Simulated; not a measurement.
A nudged elastic band was laid between two geometries of CH5Ga + H2 (9 atoms, charge 0, multiplicity 1).

Computed with an electronic-structure code, RKS PBE-D4/def2-mTZVP.

```yaml
movable_images: 9
climbing_image: yes
spring: 5.0 eV/Å²
optimiser: quadratic models (default)
start_path: through a guess of the saddle point
force_threshold: 0.03 eV/Å
iteration_limit: 60
end_points: relaxed
```

Initial state:

```xyz
9
Properties=species:S:1:pos:R:3
Ga 0.001 0.044 0.355
C 0.036 0.345 2.319
H -0.902 0.051 2.808
H 0.873 -0.170 2.809
H 0.171 1.425 2.496
H 1.348 -0.184 -0.449
H -1.361 0.142 -0.451
H -0.321 -2.437 0.193
H -0.276 -2.374 0.945
```

Final state:

```xyz
9
Properties=species:S:1:pos:R:3
Ga -0.086 -0.601 -0.424
C -0.018 -0.144 2.562
H -0.953 0.079 3.087
H 0.809 -0.246 3.275
H 0.213 0.683 1.877
H 1.341 0.057 -0.590
H -1.387 0.293 -0.501
H -0.216 -2.173 -0.294
H -0.133 -1.106 2.035
```

What changes between the two ends?

Bonds broken: Ga1–C2, H8–H9. Bonds formed: Ga1–H8, C2–H9. CH5Ga + H2 becomes CH4 + GaH3.

What energy profile does the band end with?

The forces met the threshold. The highest image is number 5 of 0 to 10, 1.19 eV above the first end and 1.60 eV above the last; the last end lies 0.41 eV below the first. A vibrational analysis at the climbing image gives one clearly imaginary mode, 1346i cm⁻¹: a first-order saddle point. The orbitals stay closed-shell, which can raise the energy where a bond breaks towards radicals; this wasn't checked here.

```json
{"image": "0", "path coordinate (Å)": "0.00", "energy (eV)": "0.00", "Ga1–C2 (Å)": "1.99", "H8–H9 (Å)": "0.76", "Ga1–H8 (Å)": "2.51"}
{"image": "1", "path coordinate (Å)": "0.35", "energy (eV)": "0.01", "Ga1–C2 (Å)": "1.99", "H8–H9 (Å)": "0.76", "Ga1–H8 (Å)": "2.46"}
{"image": "2", "path coordinate (Å)": "0.71", "energy (eV)": "0.06", "Ga1–C2 (Å)": "1.99", "H8–H9 (Å)": "0.76", "Ga1–H8 (Å)": "2.33"}
{"image": "3", "path coordinate (Å)": "1.06", "energy (eV)": "0.25", "Ga1–C2 (Å)": "2.01", "H8–H9 (Å)": "0.77", "Ga1–H8 (Å)": "2.14"}
{"image": "4", "path coordinate (Å)": "1.41", "energy (eV)": "0.72", "Ga1–C2 (Å)": "2.09", "H8–H9 (Å)": "0.85", "Ga1–H8 (Å)": "1.94"}
{"image": "5", "path coordinate (Å)": "1.77", "energy (eV)": "1.19", "Ga1–C2 (Å)": "2.22", "H8–H9 (Å)": "1.09", "Ga1–H8 (Å)": "1.78"}
{"image": "6", "path coordinate (Å)": "2.11", "energy (eV)": "0.63", "Ga1–C2 (Å)": "2.37", "H8–H9 (Å)": "1.42", "Ga1–H8 (Å)": "1.67"}
{"image": "7", "path coordinate (Å)": "2.46", "energy (eV)": "-0.05", "Ga1–C2 (Å)": "2.59", "H8–H9 (Å)": "1.72", "Ga1–H8 (Å)": "1.60"}
{"image": "8", "path coordinate (Å)": "2.81", "energy (eV)": "-0.32", "Ga1–C2 (Å)": "2.78", "H8–H9 (Å)": "2.02", "Ga1–H8 (Å)": "1.59"}
{"image": "9", "path coordinate (Å)": "3.15", "energy (eV)": "-0.40", "Ga1–C2 (Å)": "2.93", "H8–H9 (Å)": "2.32", "Ga1–H8 (Å)": "1.58"}
{"image": "10", "path coordinate (Å)": "3.50", "energy (eV)": "-0.41", "Ga1–C2 (Å)": "3.02", "H8–H9 (Å)": "2.56", "Ga1–H8 (Å)": "1.58"}
```

What is the geometry of the highest image?


```xyz
9
Properties=species:S:1:pos:R:3
Ga -0.045 -0.269 0.029
C -0.021 -0.045 2.241
H -0.984 -0.173 2.751
H 0.782 -0.497 2.840
H 0.191 1.034 2.201
H 1.419 -0.100 -0.482
H -1.463 0.155 -0.459
H -0.185 -1.969 0.524
H -0.124 -1.295 1.380
```

What are the harmonic wavenumbers there?

1346i, 80, 383, 399, 584, 615, 659, 728, 759, 925, 1158, 1210, 1432, 1469, 1574, 1872, 1978, 2001, 2974, 3041, 3076 cm⁻¹.

The band took 8 iterations and of the order of 2.4 core-minutes.

Run time: 2.4 min on 1 thread of Arm Neoverse V2 (shared host), peak memory 0.14 GiB.
